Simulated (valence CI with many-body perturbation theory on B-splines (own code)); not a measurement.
# E1 line list for Lr⁷⁰⁺

Calculated by configuration interaction combined with many-body perturbation theory (CI+MBPT): five valence electrons over a frozen Dirac-Fock core [Ar] 3d10, a basis of 11 s, 11 p, 10 d, 8 f, 5 g, 2 h functions for each j, with the one-electron correlation potential Σ1, the two-electron term Σ2, the three-electron term Σ3, Breit, model QED; selected CI, second order for the rest, scaled by the run's own slope (own B-spline code, finite nucleus).

No measured spectrum was set against this ion. As an estimate, large intervals hold to a few tenths of a per cent, small ones and those within an open d or f shell to about a per cent. Among the levels kept, up to 2200 cm⁻¹ of a level comes from second order outside the variational space, and about a tenth of that is noise between levels of different J, which matters for small intervals.

Lines 201 to 250 of 576 in falling wavelength, among levels below 13630 × 10³ cm⁻¹, chosen from the strongest by gf and those to the six lowest levels. Wavelengths and rates use the calculated energies. Electric multipoles are in the length gauge, E1 and E2 with the static RPA response of the core. Weak lines are less certain than strong ones. Lines between different terms over intervals too small for the method are left out, as are lines whose strength nearly cancels. Where a level lies close to another of its J and parity, the split of strength between their lines is uncertain. The highest levels of a list are the least certain.

Levels are named by their leading jj configuration (3d3/2^4 stands for four electrons in 3d with j = 3/2), which in mixed levels can hold well under half, so a name can repeat and another be missing. Letters in brackets count levels of one name in rising energy.

| λ vac (Å) | Upper | Lower | A (s⁻¹) | S (a.u.) |
| --- | --- | --- | --- | --- |
| 32.75 | (4s^2 4p1/2 4d5/2 4f7/2) J=7/2 [a] | (4s^2 4p1/2 4p3/2 4f7/2) J=5/2 [a] | 6.14e+11 | 8.51e-02 |
| 32.73 | (4s^2 4p1/2 4d3/2 4d5/2) J=9/2 | (4s^2 4p1/2 4p3/2 4d3/2) J=7/2 | 3.16e+11 | 5.47e-02 |
| 32.72 | (4s^2 4p1/2 4d5/2 4f7/2) J=7/2 [a] | (4s^2 4p1/2 4p3/2 4f7/2) J=7/2 [a] | 5.17e+11 | 7.15e-02 |
| 32.72 | (4s 4p1/2^2 4d5/2^2) J=5/2 | (4s 4p1/2^2 4p3/2 4d5/2) J=7/2 [b] | 1.12e+11 | 1.17e-02 |
| 32.71 | (4s^2 4p1/2 4d5/2^2) J=7/2 | (4s^2 4p1/2 4p3/2 4d5/2) J=5/2 [b] | 2.61e+12 | 3.61e-01 |
| 32.70 | (4s^2 4p1/2 4p3/2 4d5/2) J=5/2 [a] | (4s^2 4p1/2 4p3/2^2) J=5/2 | 6.39e+11 | 6.62e-02 |
| 32.70 | (4s^2 4p1/2 4d5/2 4f7/2) J=11/2 [a] | (4s^2 4p1/2 4p3/2 4f7/2) J=9/2 [a] | 1.30e+12 | 2.69e-01 |
| 32.67 | (4s^2 4p1/2 4d5/2 4f5/2) J=9/2 [b] | (4s^2 4p1/2 4p3/2 4f5/2) J=7/2 [c] | 1.94e+12 | 3.34e-01 |
| 32.65 | (4s 4p1/2^2 4d3/2 4d5/2) J=1/2 | (4s 4p1/2^2 4p3/2 4d3/2) J=1/2 [b] | 9.40e+11 | 3.23e-02 |
| 32.64 | (4s^2 4p1/2 4d5/2 4f5/2) J=7/2 [b] | (4s^2 4p1/2 4p3/2 4f5/2) J=5/2 [c] | 1.48e+12 | 2.04e-01 |
| 32.61 | (4s^2 4p1/2 4d5/2 4f5/2) J=5/2 [b] | (4s^2 4p1/2 4p3/2 4f5/2) J=3/2 [b] | 9.95e+11 | 1.02e-01 |
| 32.57 | (4s 4p1/2^2 4d5/2^2) J=3/2 | (4s 4p1/2^2 4p3/2 4d5/2) J=1/2 | 7.06e+11 | 4.82e-02 |
| 32.56 | (4s^2 4p1/2 4d5/2 4f5/2) J=11/2 | (4s^2 4p1/2 4p3/2 4f5/2) J=9/2 | 2.00e+12 | 4.09e-01 |
| 32.56 | (4s 4p1/2^2 4d3/2 4d5/2) J=3/2 [b] | (4s 4p1/2^2 4p3/2 4d3/2) J=3/2 [b] | 4.34e+11 | 2.96e-02 |
| 32.56 | (4s 4p1/2^2 4d3/2 4d5/2) J=9/2 | (4s 4p1/2^2 4p3/2 4d3/2) J=7/2 | 2.16e+11 | 3.68e-02 |
| 32.55 | (4s^2 4p1/2 4d5/2^2) J=5/2 | (4s^2 4p1/2 4p3/2 4d5/2) J=7/2 [b] | 3.53e+11 | 3.60e-02 |
| 32.54 | (4s^2 4p1/2 4p3/2 4f5/2) J=5/2 [b] | (4s^2 4p1/2 4p3/2 4d3/2) J=5/2 [b] | 2.73e+11 | 2.79e-02 |
| 32.49 | (4s^2 4p1/2 4d5/2 4f7/2) J=9/2 [a] | (4s^2 4p1/2 4p3/2 4f7/2) J=7/2 [a] | 2.71e+11 | 4.59e-02 |
| 32.47 | (4s^2 4p1/2 4d5/2 4f7/2) J=7/2 [a] | (4s^2 4p1/2 4p3/2 4f7/2) J=9/2 [a] | 9.45e+10 | 1.28e-02 |
| 32.47 | (4s 4p1/2^2 4d5/2^2) J=9/2 | (4s 4p1/2^2 4p3/2 4d5/2) J=7/2 [a] | 1.44e+12 | 2.43e-01 |
| 32.41 | (4s^2 4p1/2 4d5/2^2) J=3/2 | (4s^2 4p1/2 4p3/2 4d5/2) J=5/2 [b] | 2.27e+11 | 1.53e-02 |
| 32.35 | (4s^2 4p1/2 4d5/2 4f5/2) J=7/2 [a] | (4s^2 4p1/2 4p3/2 4f5/2) J=5/2 [b] | 1.17e+11 | 1.57e-02 |
| 32.34 | (4s^2 4p1/2 4d5/2 4f7/2) J=5/2 [b] | (4s^2 4p1/2 4p3/2 4f7/2) J=3/2 | 1.46e+11 | 1.46e-02 |
| 32.30 | (4s^2 4p1/2 4d5/2^2) J=5/2 | (4s^2 4p1/2 4p3/2 4d5/2) J=5/2 [b] | 1.08e+11 | 1.08e-02 |
| 32.30 | (4s 4p1/2^2 4d3/2 4d5/2) J=7/2 [a] | (4s 4p1/2^2 4p3/2 4d3/2) J=5/2 [a] | 4.53e+11 | 6.02e-02 |
| 32.30 | (4s^2 4p1/2 4d3/2 4d5/2) J=7/2 | (4s^2 4p1/2 4p3/2 4d3/2) J=5/2 [a] | 4.18e+11 | 5.56e-02 |
| 32.29 | (4s^2 4p1/2 4p3/2 4d5/2) J=3/2 [a] | (4s^2 4p1/2 4p3/2^2) J=3/2 | 8.53e+11 | 5.67e-02 |
| 32.26 | (4s 4p1/2^2 4d5/2^2) J=1/2 | (4s 4p1/2^2 4p3/2 4d5/2) J=3/2 [b] | 1.56e+12 | 5.16e-02 |
| 32.25 | (4s^2 4p1/2 4d5/2 4f7/2) J=9/2 [a] | (4s^2 4p1/2 4p3/2 4f7/2) J=9/2 [a] | 8.49e+10 | 1.40e-02 |
| 32.23 | (4s 4p1/2^2 4p3/2 4d5/2) J=5/2 [a] | (4s 4p1/2^2 4p3/2^2) J=5/2 | 9.15e+11 | 9.07e-02 |
| 32.22 | (4s^2 4p1/2 4d5/2 4f5/2) J=5/2 [a] | (4s^2 4p1/2 4p3/2 4f5/2) J=5/2 [b] | 1.70e+11 | 1.68e-02 |
| 32.21 | (4s^2 4p1/2 4d5/2 4f5/2) J=3/2 [b] | (4s^2 4p1/2 4p3/2 4f5/2) J=1/2 | 3.98e+11 | 2.63e-02 |
| 32.21 | (4s^2 4p1/2 4d5/2 4f7/2) J=7/2 [b] | (4s^2 4p1/2 4p3/2 4f7/2) J=5/2 [b] | 1.60e+11 | 2.11e-02 |
| 32.20 | (4s^2 4p1/2 4d5/2 4f5/2) J=9/2 [a] | (4s^2 4p1/2 4p3/2 4f5/2) J=7/2 [b] | 2.56e+11 | 4.23e-02 |
| 32.20 | (4s^2 4p1/2 4d3/2 4d5/2) J=5/2 | (4s^2 4p1/2 4p3/2 4d3/2) J=3/2 [a] | 3.48e+11 | 3.44e-02 |
| 32.14 | (4s^2 4p1/2 4d5/2 4f5/2) J=5/2 [a] | (4s^2 4p1/2 4p3/2 4f5/2) J=3/2 [a] | 4.66e+11 | 4.59e-02 |
| 32.14 | (4s 4p1/2^2 4d3/2 4d5/2) J=5/2 [a] | (4s 4p1/2^2 4p3/2 4d3/2) J=3/2 [a] | 5.45e+11 | 5.36e-02 |
| 32.11 | (4s^2 4p1/2 4d5/2 4f5/2) J=9/2 [a] | (4s^2 4p1/2 4p3/2 4f5/2) J=7/2 [a] | 1.23e+12 | 2.01e-01 |
| 32.11 | (4s^2 4p1/2 4d3/2 4d5/2) J=3/2 [b] | (4s^2 4p1/2 4p3/2 4d3/2) J=1/2 [b] | 2.09e+11 | 1.37e-02 |
| 32.07 | (4s 4p1/2^2 4d3/2 4d5/2) J=5/2 [a] | (4s 4p1/2^2 4p3/2 4d3/2) J=5/2 [a] | 3.00e+11 | 2.93e-02 |
| 32.06 | (4s^2 4p1/2 4d3/2 4d5/2) J=5/2 | (4s^2 4p1/2 4p3/2 4d3/2) J=5/2 [a] | 6.73e+11 | 6.57e-02 |
| 32.06 | (4s 4p1/2^2 4d5/2^2) J=5/2 | (4s 4p1/2^2 4p3/2 4d5/2) J=3/2 [a] | 2.84e+11 | 2.77e-02 |
| 32.06 | (4s 4p1/2^2 4p3/2 4d5/2) J=1/2 | (4s 4p1/2^2 4p3/2^2) J=1/2 | 1.42e+12 | 4.60e-02 |
| 32.05 | (4s^2 4p1/2 4d5/2 4f5/2) J=7/2 [a] | (4s^2 4p1/2 4p3/2 4f5/2) J=7/2 [a] | 3.85e+11 | 5.00e-02 |
| 32.04 | (4s^2 4p1/2 4d5/2 4f5/2) J=7/2 [a] | (4s^2 4p1/2 4p3/2 4f5/2) J=5/2 [a] | 1.01e+12 | 1.31e-01 |
| 32.03 | (4s^2 4p1/2^2 4d5/2) J=5/2 | (4s^2 4p1/2^2 4p3/2) J=3/2 | 1.30e+12 | 1.27e-01 |
| 32.03 | (4s^2 4p1/2 4p3/2 4d5/2) J=5/2 [a] | (4s^2 4p1/2 4p3/2^2) J=3/2 | 2.52e+11 | 2.46e-02 |
| 32.02 | (4s^2 4p1/2 4d3/2 4d5/2) J=3/2 [b] | (4s^2 4p1/2 4p3/2 4d3/2) J=3/2 [b] | 6.85e+11 | 4.44e-02 |
| 32.00 | (4s^2 4p1/2 4d5/2 4f5/2) J=3/2 [b] | (4s^2 4p1/2 4p3/2 4f5/2) J=5/2 [c] | 3.90e+11 | 2.52e-02 |
| 31.99 | (4s^2 4p1/2 4d5/2 4f7/2) J=5/2 [a] | (4s^2 4p1/2 4p3/2 4f7/2) J=7/2 [b] | 2.87e+11 | 2.79e-02 |

Time and hardware: the run behind this took 5.4 min of wall time on one thread of Arm Neoverse V1. The host was shared with other jobs.
